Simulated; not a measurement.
The same ligand exchange along the group B, Al, Ga, In.

Program: an electronic-structure code. Geometries: PBE0-D4/def2-TZVP. ΔE: electronic, gas phase. CCSD(T)/CBS is the MP2 limit (def2-TZVPP, def2-QZVPP) plus CCSD(T) − MP2 in def2-TZVPP, frozen cores. Elements past krypton have def2 core potentials. For Br, Ga, In, Se outer-core shells are correlated without core-valence functions, which leaves a few kJ/mol of doubt a bond. Scalar relativity is left out up to krypton. One conformer a species, not always the lowest.

| reaction | CCSD(T)/CBS(def2) (kcal/mol) |
| --- | --- |
| `FB(F)Br` + `C[SeH]` → `C[Se]B(F)F` + HBr | 1.2 |
| `[F][Al]([F])[Br]` + `C[SeH]` → `C[Se][Al]([F])[F]` + HBr | ? |
| `[F][Ga]([F])[Br]` + `C[SeH]` → `C[Se][Ga]([F])[F]` + HBr | 2.0 |
| `[F][In]([F])[Br]` + `C[SeH]` → `C[Se][In]([F])[F]` + HBr | 1.9 |

Task: Fill in the missing values. (Best estimate.)

Result: The calculation gave: `[F][Al]([F])[Br]` + `C[SeH]` → `C[Se][Al]([F])[F]` + HBr: +9.4 kcal/mol.

Largest T1 diagnostic: 0.014, for `[F][In]([F])[Br]`.

Wall times of runs on species here: PBE0-D4/def2-TZVP vibrational analysis (10 runs), 3.5 s to 3 min each. They ran on 2 to 4 threads of various AMD EPYC and Arm Neoverse processors (where recorded). Some shared hosts; development build.
